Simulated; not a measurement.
A structure relaxed at PBE-D4/def2-SVP, charge -1, quartet:

```xyz
17

Cr    0.000    0.000    0.000
N     1.424    1.525   -0.061
H     1.970    1.519    0.809
H     0.942    2.428   -0.157
H     2.049    1.382   -0.863
N    -1.424   -1.526    0.061
H    -2.064   -1.369    0.850
H    -0.943   -2.425    0.182
H    -1.954   -1.535   -0.819
C    -1.512    1.393   -0.094
N    -2.362    2.212   -0.148
C     1.513   -1.391    0.093
N     2.367   -2.206    0.148
C    -0.030    0.105    2.054
N    -0.045    0.167    3.234
C     0.028   -0.107   -2.055
N     0.040   -0.172   -3.235
```

Q: Give its formula, name or SMILES.

A: trans-[Cr(NH3)2(CN)4]- (C4H6CrN6⁻).

Q: Summarise the bond lengths by kind (pairs closer than 1.2 times the sum of covalent radii, bridged metal pairs left out).

A: 4 × C–N 1.18 Å; 4 × C–Cr 2.06 Å; 2 × Cr–N 2.09 Å; 6 × H–N 1.03 Å. The metal has 6 neighbours: N 2.09 Å, N 2.09 Å, C 2.06 Å, C 2.06 Å, C 2.06 Å, C 2.06 Å.

Cost: the PBE-D4/def2-SVP relaxation behind this (17 atoms in its input) needed 45 s on 4 threads of Intel Xeon Platinum 8259CL. The command was `dft run in.yaml --threads 4 --pin off --events-out ev --progress --plain --max-ram 9574MiB`. The host was shared, so the time is rough. The program was a development build.
